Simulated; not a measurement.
Reactions of CClF2NSn, SMILES `N#[C][Sn]([F])([F])[Cl]`.

Calculated with an electronic-structure code (gas phase, PBE0-D4/def2-TZVP geometries, no zero-point term in ΔE). CCSD(T)/CBS is the MP2 limit (def2-TZVPP, def2-QZVPP) plus CCSD(T) − MP2 in def2-TZVPP, frozen cores. This one scheme is used for every species, atoms too. DFT in def2-TZVPP. B3LYP here is the variant with VWN-RPA as its local correlation; programs differ in this. Open shells (•) are unrestricted, without spin–orbit coupling. Spin–orbit coupling would lower the free atoms: a little for Cl. def2 core potentials past Kr. Bonds to Br, Hf, Se, Sn are less sure, by a few kJ/mol each and by 10 to 20 or more in all where they break to atoms, as the def2 sets lack core-valence functions. Scalar relativity is left out up to krypton. Each species was taken in one conformer, which may not be the lowest.

```json
{"reaction": "`N#[C][Sn]([F])([F])[Cl]` + `C#N` → `N#[C][Sn]([F])([F])[C]#N` + HCl", "CCSD(T)/CBS(def2) (kJ/mol)": "81"}
{"reaction": "`N#[C][Sn]([F])([F])[Cl]` + `[OH][Hf]([Cl])([Cl])[SeH]` → `N#[C][Sn]([F])([Cl])[Cl]` + `[OH][Hf]([F])([Cl])[SeH]`", "CCSD(T)/CBS(def2) (kJ/mol)": "-54"}
{"reaction": "`N#[C][Sn]([F])([F])[Cl]` + CH₄ → `[CH3][Sn]([F])([F])[C]#N` + HCl", "CCSD(T)/CBS(def2) (kJ/mol)": "?"}
{"reaction": "`N#[C][Sn]([F])([F])[Cl]` + HBr → `[F][Sn]([F])([Cl])[Br]` + `C#N`", "CCSD(T)/CBS(def2) (kJ/mol)": "?"}
{"reaction": "`N#[C][Sn]([F])([F])[Cl]` → Cl• + `N#[C][Sn]([F])[F]`•", "CCSD(T)/CBS(def2) (kJ/mol)": "382"}
{"reaction": "`N#[C][Sn]([F])([F])[Cl]` + HCl → `N#[C][Sn]([F])([Cl])[Cl]` + H–F", "CCSD(T)/CBS(def2) (kJ/mol)": "-41"}
{"reaction": "`N#[C][Sn]([F])([F])[Cl]` + `N#[C][SnH2][Cl]` → `[F][Sn]([F])([Cl])[Cl]` + `N#[C][SnH2][C]#N`", "CCSD(T)/CBS(def2) (kJ/mol)": "-11"}
{"reaction": "`N#[C][Sn]([F])([F])[Cl]` + SiH₄ → `[F][Sn]([F])([SiH3])[Cl]` + `C#N`", "CCSD(T)/CBS(def2) (kJ/mol)": "-54"}
{"reaction": "`N#[C][Sn]([F])([F])[Cl]` + NH₃ → `[NH2][Sn]([F])([F])[Cl]` + `C#N`", "CCSD(T)/CBS(def2) (kJ/mol)": "?"}
{"reaction": "`N#[C][Sn]([F])([F])[Cl]` + H–F → `N#[C][Sn]([F])([F])[F]` + HCl", "CCSD(T)/CBS(def2) (kJ/mol)": "43"}
```

Task: Fill in the missing values. (An estimate is asked.)

Result: Computed: `N#[C][Sn]([F])([F])[Cl]` + CH₄ → `[CH3][Sn]([F])([F])[C]#N` + HCl: +65.4 kJ/mol; `N#[C][Sn]([F])([F])[Cl]` + HBr → `[F][Sn]([F])([Cl])[Br]` + `C#N`: -97.4 kJ/mol; `N#[C][Sn]([F])([F])[Cl]` + NH₃ → `[NH2][Sn]([F])([F])[Cl]` + `C#N`: -12.2 kJ/mol.

Largest T1 diagnostic: 0.019, for `N#[C][Sn]([F])[F]`•.

Wall times of runs on species here (2 to 9 atoms): PBE0-D4/def2-TZVPP single point (21 runs), 0.15 to 11 s each on 2 to 4 threads; CCSD(T)/def2-TZVPP single point (21 runs), 0.25 s to 8.4 min each on 2 to 4 threads, plus one NVIDIA H100 GPU for 4 of the runs; MP2/def2-QZVPP single point (13 runs), 3.2 to 32 s each on 2 to 4 threads, plus one NVIDIA H100 GPU for 3 of the runs; PBE0-D4/def2-TZVP vibrational analysis (19 runs), 1.2 s to 4 min each on 2 to 4 threads, plus one NVIDIA H100 GPU for 2 of the runs. They ran on various AMD EPYC, Arm Neoverse and Intel Xeon processors (where recorded). Some hosts and some GPUs were shared, so the times are rough. The program was a development build.
